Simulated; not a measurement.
Problem. Spin polarisation of the 7s1 shell in Ac2+. Start: [Rn] 7s(up 0.5, down 0.5); electrons of 7s are moved from spin down to spin up, other shells keep equal spins. Calculated with a radial shooting solver on a logarithmic mesh with Libxc functionals: scalar-relativistic Kohn-Sham, PBEsol, spin-polarised, spherical densities, point nucleus. Estimate the energy gained and the exchange splitting at a moment of 1 Bohr magnetons.

Solution. At moment 1 the spin-polarisation energy is -0.221 eV and the 7s exchange splitting 0.934 eV, that is 0.934 eV per Bohr magneton; E = -I m^2/4 would give I = 0.885 eV.

Of two timed runs behind this, the shorter took 0.4 s of wall time and the longer 0.44 s, on one thread (processor not recorded).
